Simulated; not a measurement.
Calculated with an electronic-structure code (gas phase, PBE0-D4/def2-TZVP geometries, no zero-point term in ΔE). CCSD(T)/CBS adds triple-zeta CCSD(T) − MP2 to the extrapolated MP2 energy (def2 sets, frozen cores). DFT in def2-TZVPP. B3LYP here is the variant with VWN-RPA as its local correlation; programs differ in this. For Ge outer-core shells are correlated without core-valence functions, which leaves a few kJ/mol of doubt a bond. Scalar relativity is left out up to krypton. One conformer a species, not always the lowest.

`C[O][GeH]([F])[Cl]` + `OB[SiH]1C[SiH2]1` → `C[O][GeH]([OH])[F]` + `ClB[SiH]1C[SiH2]1`  (redistribution)

`C[O][GeH]([F])[Cl]`:

Z-matrix (Å, degrees):
```
C
O 1 1.415
H 1 1.091 2 107.2
H 1 1.096 2 111.9 3 118.7
H 1 1.095 2 111.7 3 -118.9
Ge 2 1.745 1 121.3 3 176.7
Cl 6 2.133 2 110.0 1 -49.7
F 6 1.716 2 104.0 1 -164.9
H 6 1.527 2 115.1 1 76.0
```

`OB[SiH]1C[SiH2]1`:

Cartesian coordinates in Å:
```
O -0.744 -1.782 -1.390
B -1.443 -0.655 -1.116
Si -0.481 0.823 -0.178
C 1.411 0.662 0.034
Si 0.648 0.268 1.708
H -1.274 -2.477 -1.788
H -2.614 -0.594 -1.390
H -0.993 2.212 -0.285
H 1.870 -0.157 -0.516
H 1.992 1.578 -0.039
H 0.893 1.256 2.785
H 0.734 -1.136 2.174
```

`C[O][GeH]([OH])[F]`:

Cartesian coordinates in Å:
```
C -1.286 -0.386 0.838
O 0.114 -0.426 1.043
Ge 1.214 0.025 -0.236
O 0.734 1.561 -0.946
F 1.062 -1.114 -1.540
H -1.612 -1.176 0.153
H -1.764 -0.546 1.806
H -1.611 0.583 0.444
H 2.630 0.004 0.317
H 0.519 1.475 -1.878
```

`ClB[SiH]1C[SiH2]1`:

Z-matrix (Å, degrees):
```
Si
B 1 1.961
Si 1 2.284 2 108.2
C 1 1.906 2 116.9 3 56.2
H 1 1.482 2 122.8 3 -144.1
Cl 2 1.751 1 118.7 3 -51.2
H 2 1.193 1 124.4 3 123.9
H 3 1.479 1 120.4 2 6.9
H 3 1.481 1 121.0 2 -148.3
H 4 1.088 1 115.7 2 155.3
H 4 1.087 1 115.2 2 21.6
```

```tsv
level	ΔE (eV)
r2SCAN-D4	0.63
B3LYP	0.71
SCS-MP2/def2-QZVPP	0.62
CCSD/CBS(def2)	0.64
```

What does CCSD(T)/CBS give? (Estimate.)

Computed: +0.61 eV. The listed levels differ from it by 0.02, 0.10, 0.01, 0.03 eV.

Largest T1 diagnostic among the species: 0.015.

In def2-TZVPP, CCSD(T) changes the Hartree–Fock value by −0.16 eV (the triples alone add −0.03 eV) and MP2 changes it by −0.19 eV. The D4 term adds −0.03 eV with B3LYP and −0.02 eV with PBE0; it sums over pairs of atoms, weighted by their polarisabilities, and B3LYP, whose exchange is more repulsive, gets the larger term.

CCSD(T)/CBS has its own doubt, a few kJ/mol and more with outer-core shells, so smaller differences from it don't rank the levels.

Wall-clock times of runs on species here (9 to 12 atoms): PBE0-D4/def2-TZVPP single point (4 runs), 1.9 to 4.8 s each on 2 to 4 threads; r2SCAN-D4/def2-TZVPP single point (4 runs), 2.6 to 7 s each on 2 to 4 threads; MP2/def2-QZVPP single point (4 runs), 7 to 38 s each on 2 to 4 threads, plus one NVIDIA H100 GPU for one of the runs; PBE0-D4/def2-TZVP relaxation (3 runs), 22 to 63 s each on 2 to 4 threads, plus one NVIDIA H100 GPU for one of the runs; CCSD(T)/def2-TZVPP single point (4 runs), 7 s to 4.2 min each on 2 to 4 threads, plus one NVIDIA H100 GPU for one of the runs; PBE0-D4/def2-TZVP vibrational analysis, 2.7 min on 4 threads. They ran on various AMD EPYC, Arm Neoverse and Intel Xeon processors. The hosts and some GPUs were shared, so the times are rough. The program was a development build.
